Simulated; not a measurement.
Nudged elastic band run: C$_{2}$H$_{11}$NOSi

The input (input.yaml):

```yaml
crystal:
  periodic: [false, false, false]
  atoms:
    - { symbol: Si, position_ang: [1.085979, -0.025131, 1.06948] }
    - { symbol: "N", position_ang: [-0.053854, 0.818347, 0.071707] }
    - { symbol: C, position_ang: [0.102484, 0.879396, -1.376529] }
    - { symbol: C, position_ang: [-1.377931, 1.207241, 0.536008] }
    - { symbol: H, position_ang: [0.8023, 0.467974, 2.460677] }
    - { symbol: H, position_ang: [2.453239, 0.295754, 0.563782] }
    - { symbol: O, position_ang: [1.096798, -1.716415, 1.054578] }
    - { symbol: H, position_ang: [0.339739, -3.040312, -1.000757] }
    - { symbol: H, position_ang: [-0.000259, -3.440813, -1.539822] }
    - { symbol: H, position_ang: [-0.129699, 1.897812, -1.748367] }
    - { symbol: H, position_ang: [-0.564959, 0.16774, -1.907046] }
    - { symbol: H, position_ang: [1.142743, 0.644032, -1.657011] }
    - { symbol: H, position_ang: [-1.415303, 1.189426, 1.638108] }
    - { symbol: H, position_ang: [-1.619151, 2.237866, 0.205273] }
    - { symbol: H, position_ang: [-2.179473, 0.540763, 0.150277] }
    - { symbol: H, position_ang: [0.317246, -2.123681, 1.47944] }
basis:
  gaussian: { orbitals: "6-31G*" }
hamiltonian:
  xc: pbe
neb:
  order_check: false
  images: 5
  f_tol: 0.05
  max_iterations: 60
  final_atoms:
    - { symbol: Si, position_ang: [0.90563067, -0.57930524, 1.32584935] }
    - { symbol: "N", position_ang: [-0.50216036, -0.06792012, -0.41517407] }
    - { symbol: C, position_ang: [0.21321431, 0.54966432, -1.54551087] }
    - { symbol: C, position_ang: [-1.62981772, 0.75340002, 0.04724576] }
    - { symbol: H, position_ang: [1.91246798, -0.97010829, 2.4149516] }
    - { symbol: H, position_ang: [1.15270594, 0.90941297, 1.24684904] }
    - { symbol: O, position_ang: [1.46015476, -1.6272675, 0.09048021] }
    - { symbol: H, position_ang: [-0.83799966, -0.9940032, -0.70728046] }
    - { symbol: H, position_ang: [-0.39559701, -0.91142767, 2.01228116] }
    - { symbol: H, position_ang: [0.70311991, 1.46993142, -1.18494168] }
    - { symbol: H, position_ang: [-0.46437924, 0.81567245, -2.38081005] }
    - { symbol: H, position_ang: [0.98626682, -0.14879778, -1.89532551] }
    - { symbol: H, position_ang: [-2.15623189, 0.22905632, 0.85999856] }
    - { symbol: H, position_ang: [-1.23024262, 1.70004019, 0.44929847] }
    - { symbol: H, position_ang: [-2.3452037, 0.98844745, -0.76468609] }
    - { symbol: H, position_ang: [2.22797082, -2.11679633, 0.44657259] }
  initial_path:
    images:
      - { positions_ang: [[1.085979, -0.025131, 1.06948], [-0.053854, 0.818347, 0.071707], [0.102484, 0.879396, -1.376529], [-1.377931, 1.207241, 0.536008], [0.8023, 0.467974, 2.460677], [2.453239, 0.295754, 0.563782], [1.096798, -1.716415, 1.054578], [0.339739, -3.040312, -1.000757], [-0.000259, -3.440813, -1.539822], [-0.129699, 1.897812, -1.748367], [-0.564959, 0.16774, -1.907046], [1.142743, 0.644032, -1.657011], [-1.415303, 1.189426, 1.638108], [-1.619151, 2.237866, 0.205273], [-2.179473, 0.540763, 0.150277], [0.317246, -2.123681, 1.47944]] }
      - { positions_ang: [[1.0381086, -0.20032422, 1.09747448], [-0.19263924, 0.57743731, -0.04962611], [0.09190653, 0.76737236, -1.43541873], [-1.40389221, 1.13980254, 0.43538348], [0.70616139, 0.01970068, 2.47531629], [2.177631, 0.44504992, 0.79291199], [1.45494628, -1.58832515, 0.84915461], [-0.01109411, -2.42889235, -0.68297917], [-0.10048894, -2.90685854, -0.83187002], [0.09934476, 1.77203754, -1.65143457], [-0.61668813, 0.31984932, -2.04096513], [1.03186709, 0.36866685, -1.73441339], [-1.55188038, 0.99517016, 1.48458463], [-1.42393572, 2.15816337, 0.27680692], [-2.21869107, 0.73205967, -0.05268936], [0.91924315, -2.17091045, 1.06756208]] }
      - { positions_ang: [[0.9902382, -0.37551745, 1.12546897], [-0.33142448, 0.33652762, -0.17095923], [0.08132906, 0.65534872, -1.49430847], [-1.42985342, 1.07236407, 0.33475896], [0.61002278, -0.42857264, 2.48995559], [1.902023, 0.59434583, 1.02204199], [1.81309457, -1.46023529, 0.64373122], [-0.36192721, -1.8174727, -0.36520135], [-0.20071889, -2.37290409, -0.12391804], [0.32838853, 1.64626308, -1.55450213], [-0.66841725, 0.47195864, -2.17488426], [0.92099117, 0.09330171, -1.81181577], [-1.68845777, 0.80091431, 1.33106127], [-1.22872044, 2.07846074, 0.34834084], [-2.25790914, 0.92335634, -0.25565573], [1.5212403, -2.21813989, 0.65568416]] }
      - { positions_ang: [[0.9423678, -0.55071067, 1.15346345], [-0.47020972, 0.09561793, -0.29229234], [0.07075159, 0.54332508, -1.5531982], [-1.45581462, 1.00492561, 0.23413444], [0.51388417, -0.87684596, 2.50459488], [1.626415, 0.74364175, 1.25117198], [2.17124285, -1.33214544, 0.43830783], [-0.71276032, -1.20605306, -0.04742352], [-0.30094883, -1.83894963, 0.58403393], [0.55743229, 1.52048862, -1.4575697], [-0.72014638, 0.62406796, -2.30880339], [0.81011526, -0.18206344, -1.88921816], [-1.82503515, 0.60665847, 1.1775379], [-1.03350516, 1.99875811, 0.41987475], [-2.29712721, 1.11465301, -0.45862209], [2.12323746, -2.26536934, 0.24380624]] }
      - { positions_ang: [[0.93012209, -0.56024219, 1.21092542], [-0.48085993, 0.04110525, -0.33325292], [0.11823916, 0.54543816, -1.55063576], [-1.51381566, 0.92108375, 0.17183821], [0.98007877, -0.90793341, 2.47471379], [1.46851198, 0.79889882, 1.249731], [1.93421349, -1.43051946, 0.32236529], [-0.75450677, -1.13536977, -0.26737584], [-0.33249823, -1.52977565, 1.06011634], [0.60599483, 1.50363622, -1.36669369], [-0.63489067, 0.68793612, -2.33280561], [0.86883245, -0.17097488, -1.89125394], [-1.93543407, 0.48079108, 1.07169145], [-1.09908431, 1.89918547, 0.42968266], [-2.31315271, 1.07258449, -0.56064342], [2.15814858, -2.215845, 0.31139502]] }
      - { positions_ang: [[0.91787638, -0.56977372, 1.26838738], [-0.49151015, -0.01340744, -0.3742135], [0.16572674, 0.54755124, -1.54807331], [-1.57181669, 0.83724189, 0.10954199], [1.44627338, -0.93902085, 2.44483269], [1.31060896, 0.85415589, 1.24829002], [1.69718413, -1.52889348, 0.20642275], [-0.79625322, -1.06468649, -0.48732815], [-0.36404762, -1.22060166, 1.53619875], [0.65455737, 1.48678382, -1.27581769], [-0.54963495, 0.75180428, -2.35680783], [0.92754963, -0.15988633, -1.89328973], [-2.04583298, 0.3549237, 0.96584501], [-1.16466347, 1.79961283, 0.43949056], [-2.3291782, 1.03051597, -0.66266475], [2.1930597, -2.16632067, 0.37898381]] }
      - { positions_ang: [[0.90563067, -0.57930524, 1.32584935], [-0.50216036, -0.06792012, -0.41517407], [0.21321431, 0.54966432, -1.54551087], [-1.62981772, 0.75340002, 0.04724576], [1.91246798, -0.97010829, 2.4149516], [1.15270594, 0.90941297, 1.24684904], [1.46015476, -1.6272675, 0.09048021], [-0.83799966, -0.9940032, -0.70728046], [-0.39559701, -0.91142767, 2.01228116], [0.70311991, 1.46993142, -1.18494168], [-0.46437924, 0.81567245, -2.38081005], [0.98626682, -0.14879778, -1.89532551], [-2.15623189, 0.22905632, 0.85999856], [-1.23024262, 1.70004019, 0.44929847], [-2.3452037, 0.98844745, -0.76468609], [2.22797082, -2.11679633, 0.44657259]] }
```

Run as:

```bash
$ dft run input.yaml --threads 2 --pin off --max-ram 3072MiB --backend cpu --events-out ev --progress --plain --runs-dir out
```

Output, in part (warnings, iteration lines, the closing report on the highest movable image, with atoms numbered from 0):

```
NEB end point (image 0): max|allowed force component| = 8.925e-3 eV/Å (the criterion of neb.relax_end_points is 1.000e-2)
NEB end point (image 6): max|allowed force component| = 3.022e-2 eV/Å (the criterion of neb.relax_end_points is 1.000e-2)
NEB iter   1: max|band force component| = 2.065e1 eV/Å  barrier→ = 4.9609 eV  barrier← = 4.8084 eV  Δτ_max = 0.2000 Å  (197 SCF iters)
NEB iter   2: max|band force component| = 4.592e0 eV/Å  barrier→ = 1.9449 eV  barrier← = 1.7925 eV  Δτ_max = 0.2000 Å  (154 SCF iters)
NEB iter   3: max|band force component| = 2.156e0 eV/Å  barrier→ = 1.5347 eV  barrier← = 1.3823 eV  Δτ_max = 0.2000 Å  (157 SCF iters)
NEB iter   4: max|band force component| = 2.808e0 eV/Å  barrier→ = 1.3402 eV  barrier← = 1.1878 eV  Δτ_max = 0.0996 Å  (152 SCF iters)
NEB iter   5: max|band force component| = 1.703e0 eV/Å  barrier→ = 1.1497 eV  barrier← = 0.9972 eV  Δτ_max = 0.1001 Å  (151 SCF iters)
NEB iter   6: max|band force component| = 4.257e-1 eV/Å  barrier→ = 1.0345 eV  barrier← = 0.8820 eV  CI = image 4  Δτ_max = 0.2000 Å  (150 SCF iters)
NEB iter   7: max|band force component| = 6.489e-1 eV/Å  barrier→ = 1.0046 eV  barrier← = 0.8521 eV  CI = image 4  Δτ_max = 0.1010 Å  (147 SCF iters)
NEB iter   8: max|band force component| = 7.064e-1 eV/Å  barrier→ = 0.9790 eV  barrier← = 0.8265 eV  CI = image 4  Δτ_max = 0.1006 Å  (149 SCF iters)
NEB iter   9: max|band force component| = 9.445e-1 eV/Å  barrier→ = 0.9608 eV  barrier← = 0.8083 eV  CI = image 4  Δτ_max = 0.2000 Å  (150 SCF iters)
NEB iter  10: max|band force component| = 1.575e0 eV/Å  barrier→ = 0.9556 eV  barrier← = 0.8031 eV  CI = image 4  Δτ_max = 0.2000 Å  (143 SCF iters)
NEB iter  11: max|band force component| = 1.879e0 eV/Å  barrier→ = 1.1070 eV  barrier← = 0.9545 eV  CI = image 4  Δτ_max = 0.1997 Å  (149 SCF iters)
NEB iter  12: max|band force component| = 2.726e0 eV/Å  barrier→ = 1.5968 eV  barrier← = 1.4443 eV  CI = image 4  Δτ_max = 0.2000 Å  (142 SCF iters)
NEB iter  13: max|band force component| = 2.067e0 eV/Å  barrier→ = 1.7778 eV  barrier← = 1.6253 eV  CI = image 4  Δτ_max = 0.1990 Å  (144 SCF iters)
NEB iter  14: max|band force component| = 1.596e0 eV/Å  barrier→ = 1.7641 eV  barrier← = 1.6116 eV  CI = image 4  Δτ_max = 0.2000 Å  (150 SCF iters)
NEB iter  15: max|band force component| = 9.769e-1 eV/Å  barrier→ = 1.7070 eV  barrier← = 1.5545 eV  CI = image 4  Δτ_max = 0.2000 Å  (152 SCF iters)
NEB iter  16: max|band force component| = 3.997e-1 eV/Å  barrier→ = 1.7114 eV  barrier← = 1.5590 eV  CI = image 4  Δτ_max = 0.1978 Å  (143 SCF iters)
NEB iter  17: max|band force component| = 3.919e-1 eV/Å  barrier→ = 1.7056 eV  barrier← = 1.5531 eV  CI = image 4  Δτ_max = 0.1099 Å  (153 SCF iters)
NEB iter  18: max|band force component| = 3.555e-1 eV/Å  barrier→ = 1.7079 eV  barrier← = 1.5554 eV  CI = image 4  Δτ_max = 0.1703 Å  (146 SCF iters)
NEB iter  19: max|band force component| = 5.434e-1 eV/Å  barrier→ = 1.6811 eV  barrier← = 1.5286 eV  CI = image 4  Δτ_max = 0.0400 Å  (155 SCF iters)
NEB iter  20: max|band force component| = 1.728e-1 eV/Å  barrier→ = 1.6677 eV  barrier← = 1.5152 eV  CI = image 4  Δτ_max = 0.0868 Å  (151 SCF iters)
NEB iter  21: max|band force component| = 2.631e-1 eV/Å  barrier→ = 1.6755 eV  barrier← = 1.5231 eV  CI = image 4  Δτ_max = 0.0438 Å  (149 SCF iters)
NEB iter  22: max|band force component| = 1.765e-1 eV/Å  barrier→ = 1.6678 eV  barrier← = 1.5153 eV  CI = image 4  Δτ_max = 0.0880 Å  (138 SCF iters)
NEB iter  23: max|band force component| = 1.510e-1 eV/Å  barrier→ = 1.6640 eV  barrier← = 1.5116 eV  CI = image 4  Δτ_max = 0.0436 Å  (137 SCF iters)
NEB iter  24: max|band force component| = 4.698e-2 eV/Å  barrier→ = 1.6637 eV  barrier← = 1.5113 eV  CI = image 4  Δτ_max = 0.0000 Å  (279 SCF iters)
Total energy: -13654.77116165 eV, -501.8035846542 hartree
Atom 0 at     0.918808    -0.429676     1.039586 Å, force     0.005162    -0.016441    -0.019031 eV/Å
Atom 1 at    -0.433307     0.084082    -0.206910 Å, force    -0.008782    -0.003449     0.027495 eV/Å
Atom 2 at     0.092161     0.455091    -1.531076 Å, force     0.003082    -0.001695    -0.004370 eV/Å
Atom 3 at    -1.447487     1.009898     0.320854 Å, force     0.000052     0.009680    -0.000886 eV/Å
Atom 4 at     0.197966    -0.728536     2.317480 Å, force     0.007572     0.005388     0.006805 eV/Å
Atom 5 at     1.560083     0.924788     1.233331 Å, force    -0.003942    -0.004887     0.001925 eV/Å
Atom 6 at     2.270046    -1.279819     0.519974 Å, force     0.006773     0.034731     0.009132 eV/Å
Atom 7 at    -0.604520    -1.133150    -0.110283 Å, force     0.019990     0.001602    -0.005721 eV/Å
Atom 8 at    -0.090614    -2.064522     0.337790 Å, force    -0.018394    -0.014181    -0.013560 eV/Å
Atom 9 at     0.659667     1.401833    -1.483509 Å, force    -0.000097    -0.000729    -0.002354 eV/Å
Atom 10 at    -0.738018     0.566382    -2.250255 Å, force     0.001129    -0.000143     0.000569 eV/Å
Atom 11 at     0.768843    -0.342645    -1.880835 Å, force    -0.000182    -0.004455     0.001013 eV/Å
Atom 12 at    -1.903367     0.571214     1.222855 Å, force     0.001206     0.000652     0.000357 eV/Å
Atom 13 at    -0.995157     1.984511     0.584036 Å, force    -0.000842     0.001069    -0.001486 eV/Å
Atom 14 at    -2.238951     1.176946    -0.430333 Å, force     0.002750    -0.001955    -0.000483 eV/Å
Atom 15 at     1.983749    -2.196398     0.317092 Å, force    -0.015477    -0.005185     0.000593 eV/Å
Dipole moment:    -0.476994     0.390628    -0.350043 e Å
```

The run converged. Neighbouring images differ by up to 1.5 eV, so the band resolves the path poorly. A vibrational analysis at the climbing image gives one clearly imaginary mode, 1221i cm⁻¹: a first-order saddle point. The orbitals stay closed-shell, which can raise the energy where a bond breaks towards radicals; this wasn't checked here.

Final band (atoms are numbered from 1 in the order of the input):

```
image  path coordinate (Å)  energy (kcal/mol)  H8–H9 (Å)  Si1–H9 (Å)  N2–H8 (Å)
    0                 0.00                0.0       0.75        4.43       4.02
    1                 1.79                0.1       0.75        4.19       3.45
    2                 3.59                0.9       0.75        4.04       2.71
    3                 5.38                2.6       0.76        3.42       2.39
    4                 7.17               38.4       1.15        2.05       1.23
    5                 9.04               15.8       2.06        1.53       1.03
    6                10.90                3.5       2.76        1.51       1.03
```

Run time: 5.1 min on 2 threads of Arm Neoverse V1, with other jobs on the host, peak memory 0.15 GiB.
